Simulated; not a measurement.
Coupled-cluster diagnostics for ScC₄.

Geometry of the doublet (PBE0-D4/def2-SVP):

```csv
atom,x (Å),y (Å),z (Å)
Sc1,0.351,0.175,0.481
C2,-0.721,-1.705,-0.193
C3,0.777,1.608,-0.904
C4,-0.261,1.972,-0.267
C5,-0.146,-2.050,0.883
```

Correlated methods freeze 9 core orbitals; core or outer-core shells of Sc are correlated, in sets that lack core-valence functions. In CCSD on the charge 0 doublet the largest single amplitude is 0.20, so its Hartree–Fock determinant may place the open shell otherwise than the density functionals do. No other spin state of charge 0 was run. Another isomer (doublet) lies 2.54 eV lower at PBE0-D4/def2-TZVP; other spin states weren't run for this one.

Estimate the CCSD(T) correlation energy, the shares of MP2 and (T), T1 and the reference's ⟨S²⟩ for: charge 0, doublet, own geometry in def2-TZVPP; and the rough time on 4 threads of Intel Xeon 6975P-C on a shared host.


| state | basis | correlation (eV) | MP2 share (%) | (T) share (%) | T1 | ⟨S²⟩ (pure) | wall time | remarks |
| --- | --- | --- | --- | --- | --- | --- | --- | --- |
| charge 0, doublet, own geometry | def2-TZVPP | -25.197 | 89.5 | 6.4 | 0.060 | 1.05 (0.75) | 74 s | large T1 (0.060), spin-contaminated (⟨S²⟩ 1.05) |
Customary marks for T1 are 0.02 (closed shells), 0.045 (open shells) and about 0.05 (3d metals). T1 exceeds 0.02 in 1 of 1 rows and 0.045 in 1; the higher it lies, the less the single-reference result can be trusted.
